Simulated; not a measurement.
Consider the redistribution: `O[SiH](F)[AlH2]` + `CB(F)[SiH2]F` → `CB(F)[SiH2][AlH2]` + `O[SiH](F)F`.

Program: an electronic-structure code. Geometries: PBE0-D4/def2-TZVP. ΔE: electronic, gas phase. CCSD(T)/CBS is the MP2 limit (def2-TZVPP, def2-QZVPP) plus CCSD(T) − MP2 in def2-TZVPP, frozen cores. One conformer a species, not always the lowest.

`O[SiH](F)[AlH2]`:

Z-matrix (Å, degrees):
```
Si
F 1 1.610
Al 1 2.471 2 110.8
O 1 1.646 2 109.7 3 -115.5
H 1 1.493 2 103.8 3 127.9
H 3 1.589 1 120.0 2 139.3
H 3 1.587 1 120.4 2 -41.5
H 4 0.959 1 118.7 2 -71.2
```

`CB(F)[SiH2]F`:

Cartesian coordinates in Å:
```
C 0.653 1.131 -0.908
B -0.543 0.285 -0.390
F -1.767 0.515 -0.864
Si -0.393 -1.191 1.012
F 1.143 -1.335 1.474
H 0.383 1.834 -1.698
H 1.092 1.688 -0.071
H 1.459 0.477 -1.261
H -1.200 -0.892 2.227
H -0.826 -2.512 0.478
```

`CB(F)[SiH2][AlH2]`:

Cartesian coordinates in Å:
```
C -2.027 0.399 0.276
B -0.578 0.969 0.349
F -0.308 1.890 1.275
Si 0.949 0.364 -0.849
Al 2.065 -1.517 0.264
H -2.569 0.494 1.221
H -2.064 -0.636 -0.070
H -2.574 0.988 -0.473
H 0.386 -0.136 -2.140
H 1.904 1.470 -1.143
H 1.286 -2.895 0.419
H 3.528 -1.389 0.869
```

`O[SiH](F)F`:

```xyz
6

O    -0.299   -1.188    0.347
Si    0.019    0.264   -0.282
F     1.542    0.652   -0.087
F    -0.806    1.400    0.453
H    -0.140   -1.367    1.275
H    -0.316    0.239   -1.705
```

```csv
species,CCSD(T)/CBS(def2) energy (Eh)
`O[SiH](F)[AlH2]`,-708.55508
`CB(F)[SiH2]F`,-554.63190
`CB(F)[SiH2][AlH2]`,-697.97710
`O[SiH](F)F`,-565.23707
```

(1) Work out ΔE.

Largest T1 diagnostic among the species: 0.014.

## Answers

(1) ΔE = (-697.97710) + (-565.23707) − (-708.55508) − (-554.63190) = -0.02719 Eh = -71.4 kJ/mol.

In def2-TZVPP, CCSD(T) changes the Hartree–Fock value by −12.2 kJ/mol (the triples alone add −2.3 kJ/mol) and MP2 changes it by −12.5 kJ/mol.

Wall-clock times of runs on species here (6 to 12 atoms): PBE0-D4/def2-TZVPP single point (4 runs), 1.8 to 2.8 s each on 2 to 4 threads; MP2/def2-QZVPP single point (4 runs), 8 to 19 s each on 2 to 4 threads; PBE0-D4/def2-TZVP relaxation (4 runs), 17 s to 2 min each on 2 to 4 threads; CCSD(T)/def2-TZVPP single point (4 runs), 24 s to 2.2 min each on 2 to 4 threads; PBE0-D4/def2-TZVP vibrational analysis (2 runs), 49 to 82 s each on 2 threads. They ran on Arm Neoverse V2 or Intel Xeon Platinum 8488C (where recorded). Some hosts were shared, and the program was a development build.
